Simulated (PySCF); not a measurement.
## cyclo-(Me2SnS)3: computed shieldings and shifts

cyclo-(Me2SnS)3, C6H18S3Sn3, point group C1.

Geometry (Å), atoms numbered from 1 in this order:
```xyz
30

Sn   -1.9460    0.4387    1.1208
C    -1.6638    2.5354    0.7776
C    -3.8795   -0.1250    1.8579
S    -0.3625   -0.3530    2.7767
Sn    1.6011   -0.7410    1.4058
C     1.4587   -2.6615    0.4628
C     3.2792   -0.4822    2.7139
S     1.7840    1.0316   -0.2564
Sn    0.2561    0.2547   -1.9733
C    -0.3727    2.0237   -3.0072
C     1.1956   -1.2541   -3.1790
S    -1.6407   -0.8380   -0.9278
H    -2.3019    2.8710   -0.0518
H    -0.6050    2.7069    0.5412
H    -1.9302    3.0834    1.6926
H    -4.5815   -0.2179    1.0180
H    -4.2481    0.6336    2.5627
H    -3.7929   -1.0909    2.3731
H     2.2160   -2.7507   -0.3288
H     0.4513   -2.7605    0.0364
H     1.6209   -3.4440    1.2178
H     3.3716   -1.3577    3.3721
H     4.1983   -0.3652    2.1234
H     3.1177    0.4162    3.3244
H    -1.1299    1.7627   -3.7594
H    -0.8058    2.7225   -2.2791
H     0.4898    2.4973   -3.4966
H     2.2698   -1.2657   -2.9490
H     1.0501   -1.0407   -4.2470
H     0.7566   -2.2308   -2.9350
```

GIAO calculations in PySCF on the PBE0-D3(BJ)/def2-SVP structure: isolated species, scalar relativity only through the core potential, equivalent atoms averaged; basis pcSseg-1 (def2-TZVP on Sn).

Q: Give the isotropic shieldings (ppm) with KT2, PBE0.

A: 
```csv
atoms,environment,KT2,PBE0
S4/S8/S12,sulfur bonded to 2 Sn,627,681
C2/C3/C6/C7/C10/C11,"carbon bonded to Sn, 3 H",173.7,177.8
H13/H14/H15/H16/H17/H18/H19/H20/H21/H22/H23/H24/H25/H26/H27/H28/H29/H30,hydrogen on a carbon bonded to Sn,30.34,30.52
HOMO–LUMO gap (eV),–,4.03,6.07
```

Q: And the chemical shifts, against references computed in the same way?

A: 
| atoms | nucleus, reference | KT2 | PBE0 |
| --- | --- | --- | --- |
| S4/S8/S12 | $^{33}$S, CS2 | -109 | -186 |
| C2/C3/C6/C7/C10/C11 | $^{13}$C, TMS | 9.5 | 6.6 |
| H13/H14/H15/H16/H17/H18/H19/H20/H21/H22/H23/H24/H25/H26/H27/H28/H29/H30 | $^{1}$H, TMS | 0.84 | 0.75 |

Q: Which part of the shielding of S4/S8/S12 depends on the functional?

A: Diamagnetic: KT2 1068, PBE0 1066 ppm; paramagnetic: KT2 -441, PBE0 -384 ppm. The diamagnetic part, set mainly by inner electrons, hardly moves; the paramagnetic part goes with low-lying magnetically allowed excitations and carries the spread.

Sn is described by an effective core potential, so it has no shielding of its own here; spin–orbit effects on the atoms bonded to it, which can be large, are absent, and the values of these neighbours are rough. The averaged S atoms aren't alike in the static structure (σ from 613 to 636 ppm); the average presumes fast exchange among these sites.

Wall times with 30 atoms in the input: PBE0/pcSseg-1 Sn:def2-TZVP NMR shielding, 2.8 min; KT2/pcSseg-1 Sn:def2-TZVP NMR shielding, 3.1 min. They ran on 2 threads of AMD EPYC 7R43. This isn't a like-for-like benchmark. The hosts were shared with other jobs.
